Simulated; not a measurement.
Reactions of `[SiH3][SnH2][SH]`.

Isolated molecules relaxed with PBE0-D4/def2-TZVP; ΔE leaves out vibrations. CCSD(T)/CBS adds triple-zeta CCSD(T) − MP2 to the extrapolated MP2 energy (def2 sets, frozen cores). This one scheme is used for every species, atoms too. Functionals use def2-TZVPP. B3LYP here is the variant with VWN-RPA as its local correlation; programs differ in this. No spin–orbit coupling; open shells (•) take unrestricted orbitals. Spin–orbit coupling would lower the free atoms: a little for S, Si; strongly for Sn. def2 core potentials past Kr. For Se, Sn outer-core shells are correlated without core-valence functions, so the limit isn't a true one: a few kJ/mol of doubt a bond, and 10 to 20 or more in all where bonds break to atoms. Scalar relativity is left out up to krypton. One conformer a species, not always the lowest.

| reaction | CCSD(T)/CBS(def2) (kJ/mol) |
| --- | --- |
| `[SiH3][SnH2][SH]` + H₂ → `[SH][SnH3]` + SiH₄ | 13 |
| `[SiH3][SnH2][SH]` + `N[SiH2][SeH]` → `N[SiH2][Se][SiH3]` + `[SH][SnH3]` | -35 |
| `[SiH3][SnH2][SH]` + `O[SiH](Cl)CF` → `F[CH2][SnH2][SiH3]` + `O[SiH](S)Cl` | ? |
| `[SiH3][SnH2][SH]` + `O[SiH2][SeH]` → `O[SiH2][Se][SiH3]` + `[SH][SnH3]` | ? |
| `[SiH3][SnH2][SH]` + `OBCO` → `OCBO[SiH3]` + `[SH][SnH3]` | ? |
| `[SiH3][SnH2][SH]` → `S[SiH2][SnH3]` | 10 |
| `[SiH3][SnH2][SH]` + `N[SiH3]` → `[SiH3][NH][SnH2][SiH3]` + H₂S | 53 |
| `[SiH3][SnH2][SH]` + HCl → `[SiH3][SnH2][Cl]` + H₂S | -32 |
| `[SiH3][SnH2][SH]` → 6 H• + S• + Si• + Sn• | 2373 |
| `[SiH3][SnH2][SH]` + `C[SiH2]OC(C)=O` → `CC(=O)O[SiH3]` + `C[SiH2][SnH2][SH]` | 5 |

Question: Fill in the missing values. (An estimate is asked.)

Answer: Computed: `[SiH3][SnH2][SH]` + `O[SiH](Cl)CF` → `F[CH2][SnH2][SiH3]` + `O[SiH](S)Cl`: +17.6 kJ/mol; `[SiH3][SnH2][SH]` + `O[SiH2][SeH]` → `O[SiH2][Se][SiH3]` + `[SH][SnH3]`: -34.7 kJ/mol; `[SiH3][SnH2][SH]` + `OBCO` → `OCBO[SiH3]` + `[SH][SnH3]`: -42.0 kJ/mol.

Largest T1 diagnostic: 0.014, for `CC(=O)O[SiH3]`.

Wall times of runs on species here (2 to 14 atoms): PBE0-D4/def2-TZVPP single point (22 runs), 0.05 to 6 s each on 2 to 4 threads, plus one NVIDIA H100 GPU for one of the runs; PBE0-D4/def2-TZVP vibrational analysis (14 runs), 0.15 s to 5.4 min each on 2 to 4 threads. They ran on various AMD EPYC, Arm Neoverse and Intel Xeon processors (where recorded). Some hosts and some GPUs were shared, so the times are rough. The program was a development build.
